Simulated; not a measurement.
Calculated with a radial shooting solver on a logarithmic mesh with Libxc functionals: scalar-relativistic Kohn-Sham, LDA (Slater exchange, Perdew-Wang correlation), spin-unpolarised, spherical densities, finite nucleus; Fermi nuclear charge, rms radius of each element as measured or else 0.836 A^(1/3) + 0.57 fm. Response by self-consistent Sternheimer equations with the Hartree and adiabatic LDA kernel, the relativistic mass of each level held fixed and spin-orbit coupling left out. For heavy and open-shell atoms this level of theory can miss by tens of per cent. Estimate the static dipole polarisabilities of No ([Rn] 5f14 7s2) and Nb ([Kr] 4d4 5s1) and the C6 coefficients of the three pairs.

Answer. alpha = 101.3 and 97.62 bohr^3; C6 = 1337 (No-No), 1213 (No-Nb), 1103 (Nb-Nb) hartree bohr^6.

Run times: of two timed runs behind this, the shorter took 0.51 s of wall time and the longer 0.96 s, on one thread (processor not recorded).
